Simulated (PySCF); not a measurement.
An unknown gives this computed stick spectrum. Level of theory: TDDFT PBE0/def2-SVPD, vertical, gas phase, core orbitals frozen in the response (PySCF 2.14.0, density-fitted response routines). Geometries: GFN2-xTB, one conformer each.

| state | E (eV) | λ (nm) | f |
| --- | --- | --- | --- |
| S1 | 3.41 | 363.9 | 0.0001 |
| S2 | 5.14 | 241.0 | 0.177 |
| S3 | 5.61 | 221.2 | 0.111 |
| S4 | 6.10 | 203.3 | 0.0031 |
| S5 | 6.22 | 199.4 | 0.022 |
| S6 | 6.30 | 196.8 | 0.024 |

Triplets computed (Tamm–Dancoff): 3.07, 3.31 eV.

**Question.** Which structure fits? All have the formula C5H9NS.
A. `C=C(/C=N\C)SC`
B. `NC(=S)CC1CC1`
C. `C(/C=N/C)=C/SC`
D. `S[C@@H]1[C@@H](C1)CN=C`

**Answer.** B. Its S1, at 3.41 eV, is the lowest among the candidates; the nearest of the others has S1 at 3.74 eV. S1 is HOMO→LUMO (99%). S1 has the pattern of n→π* at C=S. At the same level the other candidates give, for their lowest levels:
- `C/N=C/C=C\SC`: 3.74 eV (f 0.000); 4.35 eV (f 0.167); 5.70 eV (f 0.001); 6.02 eV (f 0.169 summed over 2 states) [of 6 roots; the last level is left out, as the window may have cut its degenerate partner]; T1 2.83 eV; HOMO -6.11, LUMO -1.10 eV
- `C=C(/C=N\C)SC`: 4.20 eV (f 0.021); 4.58 eV (f 0.024); 5.59 eV (f 0.037); 5.66 eV (f 0.025); 6.02 eV (f 0.013); T1 3.33 eV; HOMO -6.47, LUMO -1.09 eV
- `C=NC[C@@H]1C[C@@H]1S`: 4.86 eV (f 0.001); 5.01 eV (f 0.000); 5.82 eV (f 0.001); 6.25 eV (f 0.045); 6.56 eV (f 0.021); T1 4.06 eV; HOMO -6.52, LUMO -0.59 eV

Shape of the structure used: `[NH2:1][C:2](=[S:3])[CH2:4][CH:5]1[CH2:6][CH2:7]1`: N1–C2–C4–C5 -36°, C2–C4–C5–C6 160°, H–N1–C2–S3 -1°, H–N1–C2–S3 -178°.

Time and hardware: 4 timed runs behind this (TDDFT PBE0/def2-SVPD; inputs of 16 atoms) took 30 to 73 s of wall time each, on one thread of various AMD EPYC and Arm Neoverse processors (where recorded). Some hosts were shared with other jobs, which can slow a run.
